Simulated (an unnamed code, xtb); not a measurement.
# C3H7BN2Si: which of two isomers lies lower

We compare I, `Bn1nccc1[SiH3]`, a singlet, with II, `Bn1ccc([SiH3])n1`, a singlet. Both are isolated molecules in the gas phase, relaxed with PBE-D3(BJ)/def2-SVP; the shapes shown needn't be the lowest conformers.

I (Å):

```yaml
atoms:
  - { symbol: C, position_ang: [1.3380, -1.5327, 0.1899] }
  - { symbol: C, position_ang: [0.0526, -1.5651, 0.8278] }
  - { symbol: C, position_ang: [-0.6014, -0.4256, 0.3922] }
  - { symbol: B, position_ang: [0.0905, 1.4538, -1.1755] }
  - { symbol: N, position_ang: [0.2984, 0.2271, -0.4687] }
  - { symbol: N, position_ang: [1.4844, -0.4685, -0.5803] }
  - { symbol: Si, position_ang: [-2.3290, 0.1849, 0.8200] }
  - { symbol: H, position_ang: [0.9750, 1.8773, -1.8786] }
  - { symbol: H, position_ang: [-0.9804, 2.0026, -1.0222] }
  - { symbol: H, position_ang: [2.1554, -2.2617, 0.2771] }
  - { symbol: H, position_ang: [-0.3361, -2.3256, 1.5143] }
  - { symbol: H, position_ang: [-3.1901, 0.2850, -0.4071] }
  - { symbol: H, position_ang: [-2.2806, 1.5276, 1.4926] }
  - { symbol: H, position_ang: [-2.9131, -0.8285, 1.7624] }
```

II (Å):

```xyz
14

C     0.7679   -1.1024   -0.3365
C    -0.2050   -1.3831    0.5915
C    -1.0417   -0.2039    0.6215
B     1.2685    0.8941   -1.8185
N     0.5186    0.1764   -0.8305
N    -0.5997    0.7188   -0.2314
Si   -2.5620    0.1548    1.6824
H     2.2370    0.3347   -2.2859
H     0.9002    2.0012   -2.1273
H     1.6194   -1.6847   -0.7051
H    -0.3229   -2.3006    1.1783
H    -3.6525    0.7567    0.8449
H    -2.2118    1.1018    2.7969
H    -3.0364   -1.1413    2.2807
```

Quicker runs give these differences E(II) − E(I): GFN2-xTB +1.64 kcal/mol; HF/STO-3G −0.08 kcal/mol (at GFN2-xTB geometries); r2SCAN-D4/def2-SVP +1.96 kcal/mol (at GFN2-xTB geometries).

Question: Estimate E(II) − E(I) at the level CCSD(T)/def2-SVP + ΔMP2/def2-TZVPP.

Answer: Too close to call at this level: CCSD(T)/def2-SVP + ΔMP2/def2-TZVPP gives E(II) − E(I) = +1.87 kcal/mol.

Level by level:

| level | geometry | E(II) − E(I) (kcal/mol) | departure from the last row (kcal/mol) | job, with rough time for the two |
| --- | --- | --- | --- | --- |
| GFN2-xTB | GFN2-xTB | +1.64 | −0.23 | optimisation |
| HF/STO-3G | GFN2-xTB | −0.08 | −1.95 | single point, 0.86 s |
| r2SCAN-D4/def2-SVP | GFN2-xTB | +1.96 | +0.08 | single point, 7.8 s |
| PBE-D3(BJ)/def2-SVP | PBE-D3(BJ)/def2-SVP | +1.88 | +0.01 | optimisation, 2.3 min |
| HF/def2-SVP | PBE-D3(BJ)/def2-SVP | +0.81 | −1.07 | part of the CCSD(T) run |
| MP2/def2-SVP | PBE-D3(BJ)/def2-SVP | +1.53 | −0.34 | part of the CCSD(T) run |
| CCSD(T)/def2-SVP | PBE-D3(BJ)/def2-SVP | +1.54 | −0.33 | single point |
| CCSD(T)/def2-SVP + ΔMP2/def2-TZVPP | PBE-D3(BJ)/def2-SVP | +1.87 |  | single point, 2.7 min |

As drawn, both hold the same kinds of bond in the same numbers.

HF/STO-3G finds them nearly level. The largest departure from CCSD(T)/def2-SVP + ΔMP2/def2-TZVPP is that of HF/STO-3G, 1.95 kcal/mol. The last row adds to CCSD(T) the change of the MP2 difference between the two basis sets, here +0.33 kcal/mol.

With thermal terms from frequencies at re-optimised GFN2-xTB minima (ideal gas, soft modes damped towards free rotors, one conformer each, 298.15 K, 1 atm): on the last row, ΔE + ΔZPE = +1.55, ΔH = +1.72, ΔG = +1.19 kcal/mol.

The correlated steps freeze 11 core orbitals. Codes used: unnamed code, xtb 6.7.1; the last row on 2 threads of AMD EPYC 7R43 64-Core Processor (Zen 3) on a shared host.

Wall times with 14 atoms in the input: unnamed code (10 runs), 0.41 s to 1.9 min each. They ran on 2 threads of AMD EPYC 7R43 (Zen 3). Each time covers all that its run computed. The machines were shared, so the times are rough. The unnamed code was a development build.
